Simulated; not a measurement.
Values are calculated unless marked as measured or tabulated.
Problem. All-electron atom: Rn+ in [Xe] 4f14 5d9.5 6s2 6p5 5f0.5 (fractional occupations, a model configuration). Level of theory: non-relativistic Kohn-Sham, RPBE, spin-polarised, spherical densities, point nucleus; open shells are filled with parallel spins first (spin-orbit coupling, left out, can overturn this in heavy ions); relativity is left out, which matters for an element this heavy (a radial shooting solver on a logarithmic mesh with Libxc functionals). Some entries of the table are withheld. Estimate them.

orbital  occ.  eigenvalue (Ry)  r(max) (bohr)  <1/r> (bohr^-1)
1s up       1        -6414.893        0.01168            85.45
1s down     1        -6414.891        0.01168            85.45
2s up       1        -1094.823        0.06331            20.20
2s down     1        -1094.816        0.06331            20.20
2p up       3        -1056.376        0.04905            20.24
2p down     3        -1056.370        0.04905            20.24
3s up       1        -267.9471         0.1719            7.896
3s down     1        -267.9430         0.1719            7.896
3p up       3        -249.4594         0.1614            7.856
3p down     3        -249.4551         0.1614            7.856
3d up       5        -214.9715         0.1262            7.799
3d down     5        -214.9658         0.1262            7.799
4s up       1        -63.63691         0.3788            3.519
4s down     1        -63.63082         0.3788            3.519
4p up       3        -55.34844         0.3764            3.437
4p down     3        -55.34177         0.3764            3.437
4d up       5        -39.98703         0.3656            3.273
4d down     5        -39.97909         0.3656            3.273
4f up       7        -18.95406         0.3168            2.997
4f down     7        -18.94504         0.3168            2.997
5s up       1        -12.82816         0.8036            1.563
5s down     1        -12.78962         0.8034            1.564
5p up       3         -9.85043         0.8365            1.467
5p down     3         -9.81076         0.8364            1.468
5d up       5         -4.81879         0.9276            1.243
5d down   4.5         -4.77573         0.9273            1.244
6s up       1         -2.05631          1.827           0.6293
6s down     1         -1.99125          1.824           0.6297
6p up       3         -1.33502            (1)              (2)
6p down     2         -1.27123            (3)              (4)
7s up       0         -0.44135          4.686           0.2389
6d up       0         -0.42379            (5)           0.3362
6d down     0         -0.37976            (6)           0.3294
5f up     0.5         -0.15559          1.770           0.3361

Solution. 
(1) 6p up r(max) (bohr): 2.054
(2) 6p up <1/r> (bohr^-1): 0.5425
(3) 6p down r(max) (bohr): 2.055
(4) 6p down <1/r> (bohr^-1): 0.5403
(5) 6d up r(max) (bohr): 2.950
(6) 6d down r(max) (bohr): 3.022

The run behind this needed 0.32 s (wall time) on one thread (processor not recorded).
